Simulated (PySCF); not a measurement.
Simulated Si 2p region for `[As](C)(P[SiH](C)C)C`, binding energy against the vacuum level.

Every computed line was given a Gaussian of 1.0 eV full width at half maximum and an area set by the number of equivalent atoms (split 2:1 within a doublet); the highest printed point is 100. Computed, not measured: PySCF, delta-SCF UKS SCAN, pcX-2 on the ionised atom, pcseg-1 elsewhere, spin-free X2C.

(binding energy (eV), intensity): (104.5, 0), (104.6, 1), (104.7, 1), (104.8, 2), (104.9, 4), (105.0, 7), (105.1, 12), (105.2, 18), (105.3, 27), (105.4, 38), (105.5, 50), (105.6, 63), (105.7, 76), (105.8, 87), (105.9, 95), (106.0, 99), (106.1, 100), (106.2, 97), (106.3, 92), (106.4, 85), (106.5, 76), (106.6, 66), (106.7, 56), (106.8, 46), (106.9, 37), (107.0, 28), (107.1, 21), (107.2, 14), (107.3, 10), (107.4, 6), (107.5, 4), (107.6, 2), (107.7, 1), (107.8, 1), (107.9, 0), (108.0, 0)

Question: How many maxima does the curve show, and how many computed lines lie under it?

Answer: The curve has 1 maximum (at 106.1 eV). Under it lie 2 lines from 1 inequivalent silicon site, drawn as a 2p3/2, 2p1/2 pair. At this width some lines have no maximum of their own.

Question: Decompose the envelope and assign each component. Numbering: `[CH3:1][SiH:2]([CH3:3])[PH:4][As:5]([CH3:6])[CH3:7]`.

Answer: 
```tsv
position (eV)	relative area	line	atoms	environment
105.94	0.67	Si 2p3/2	Si2	SiH silicon
106.56	0.33	Si 2p1/2	Si2	SiH silicon
```

Shake-up satellites, vibrational structure and lifetime widths aren't simulated. 2p3/2 and 2p1/2 are the ΔSCF energy of one spin-free 2p hole plus the eigenvalues of a spin–orbit and ligand-field matrix of the shell. 2p1/2 minus 2p3/2 (ligand field included): Si 0.62 eV. Geometry: PBE0-D3(BJ)/def2-SVP, one conformer, isolated molecule.

Time: 90 s of wall time; peak memory 0.67 GiB. Hardware: one thread, Arm Neoverse V2 (aarch64), shared host with 96 logical CPUs at a one-minute load of 28.

The values belong to the conformer `[CH3:1][SiH:2]([CH3:3])[PH:4][As:5]([CH3:6])[CH3:7]`: C1–Si2–P4–As5 -63°, Si2–P4–As5–C6 101°.
